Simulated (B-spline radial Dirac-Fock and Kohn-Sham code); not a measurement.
Z = 105 (dubnium), transition energy 1000 keV. These are calculated numbers from a radial finite-basis atomic code; the model is a Dirac-Hartree-Slater potential of the neutral atom with a Latter tail (no hole, which puts coefficients of high multipoles low close above an edge), finite nucleus with surface currents. Subshells that would emit electrons below 1 keV are left out.

Task: A pure transition shows α(K) = 0.0159, L1/L2 = 1.46 and L1/L3 = 14.2. What is its multipolarity?
A. M3
B. E4
C. E2
D. E1
E. M4
F. M1
G. M2
H. E3

Result: C. For comparison, α(K), L1/L2, L1/L3 are E1 0.00494, 5.18, 18.4; E3 0.0352, 0.884, 13.6; E4 0.0654, 0.667, 11.4; M1 0.0917, 5.53, 400; M2 0.181, 4.79, 78.9; M3 0.276, 3.73, 18.5; M4 0.412, 3.02, 7.59.
